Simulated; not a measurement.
All-electron atom: Pa4+ in [Hg] 5f1 6p4 7p2 (not the ground configuration). All-electron calculation, Dirac Kohn-Sham, RPBE, spin-unpolarised, spherical densities, point nucleus; open shells fill j = l - 1/2 first. Program: a radial shooting solver on a logarithmic mesh with Libxc functionals.

Unscreened Slater integrals over Kohn-Sham orbitals (cm^-1). Large and small components are both included. Empty in this configuration: 5f7/2.

| integral | value |
|---|---|
| F0(7p1/2,7p1/2) | 59361 |
| F0(7p1/2,5f5/2) | 74222 |
| G2(7p1/2,5f5/2) | 5252.4 |
| F0(7p1/2,6p3/2) | 71136 |
| G2(7p1/2,6p3/2) | 6498.2 |
| F0(7p1/2,6p1/2) | 72320 |
| G0(7p1/2,6p1/2) | 4136.4 |
| F0(7p1/2,5f7/2) | 74076 |
| G4(7p1/2,5f7/2) | 5021.9 |
| F0(5f5/2,5f5/2) | 151300 |
| F2(5f5/2,5f5/2) | 76733 |
| F4(5f5/2,5f5/2) | 50349 |
| F0(5f5/2,6p3/2) | 124550 |
| F2(5f5/2,6p3/2) | 57368 |
| G2(5f5/2,6p3/2) | 37661 |
| G4(5f5/2,6p3/2) | 28341 |
| F0(5f5/2,6p1/2) | 133760 |
| G2(5f5/2,6p1/2) | 48522 |
| F0(5f5/2,5f7/2) | 150060 |
| F2(5f5/2,5f7/2) | 76103 |
| F4(5f5/2,5f7/2) | 49928 |
| G2(5f5/2,5f7/2) | 76030 |
| G4(5f5/2,5f7/2) | 49889 |
| G6(5f5/2,5f7/2) | 36675 |
| F0(6p3/2,6p3/2) | 111690 |
| F2(6p3/2,6p3/2) | 61610 |
| F0(6p3/2,6p1/2) | 117120 |
| G2(6p3/2,6p1/2) | 61414 |
| F0(6p3/2,5f7/2) | 123960 |
| F2(6p3/2,5f7/2) | 57673 |
| G2(6p3/2,5f7/2) | 38669 |
| G4(6p3/2,5f7/2) | 28972 |
| F0(6p1/2,6p1/2) | 123910 |
| F0(6p1/2,5f7/2) | 133000 |
| G4(6p1/2,5f7/2) | 36056 |
| F0(5f7/2,5f7/2) | 148850 |
| F2(5f7/2,5f7/2) | 75521 |
| F4(5f7/2,5f7/2) | 49548 |
| F6(5f7/2,5f7/2) | 36422 |

The run behind this took 0.3 s of wall time on one thread of Arm Neoverse N1. The host was shared with other jobs.
